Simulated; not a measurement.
Values are calculated unless marked as measured or tabulated.
The americium ion Am13+, 82 electrons, occupied as [Hg] 6p2.

Code: a radial shooting solver on a logarithmic mesh with Libxc functionals. Model: Dirac Kohn-Sham, exchange-only PBE, spin-unpolarised, spherical densities, finite nucleus; open shells fill j = l - 1/2 first; Fermi nuclear charge, rms radius 5.9048 fm.

Energy parts (hartree):
total: -30447.1754
kinetic: 37921.1722
electron-nucleus: -78475.9898
Hartree: 10601.4990
exchange: -493.8568

Orbitals (lengths in bohr, moments of r in powers of bohr):
orbital,occ.,eigenvalue (hartree),<r^2>
1s1/2,2,-4604.955,0.0002392
2s1/2,2,-877.5356,0.003502
2p1/2,2,-848.4745,0.002392
2p3/2,4,-683.3280,0.003553
3s1/2,2,-230.1236,0.02267
3p1/2,2,-216.6445,0.02027
3p3/2,4,-178.2689,0.02635
3d3/2,4,-156.7622,0.01969
3d5/2,6,-149.1177,0.02129
4s1/2,2,-65.88531,0.1043
4p1/2,2,-59.70435,0.1035
4p3/2,4,-49.51475,0.1301
4d3/2,4,-39.64119,0.1283
4d5/2,6,-37.78444,0.1366
4f5/2,6,-24.80186,0.1272
4f7/2,8,-24.30286,0.1312
5s1/2,2,-21.08497,0.4312
5p1/2,2,-18.59180,0.4613
5p3/2,4,-15.99811,0.5716
5d3/2,4,-12.26134,0.6793
5d5/2,6,-11.85040,0.7187
6s1/2,2,-8.88659,1.614
6p1/2,2,-7.95843,1.807
6p3/2,0,-7.23082,2.160

The highest occupied level is 6p1/2 at -216.56 eV. The electron density at the nucleus is 7.885e+06 e/bohr^3.

The calculation behind this took 0.18 s of wall time on one thread (processor not recorded).
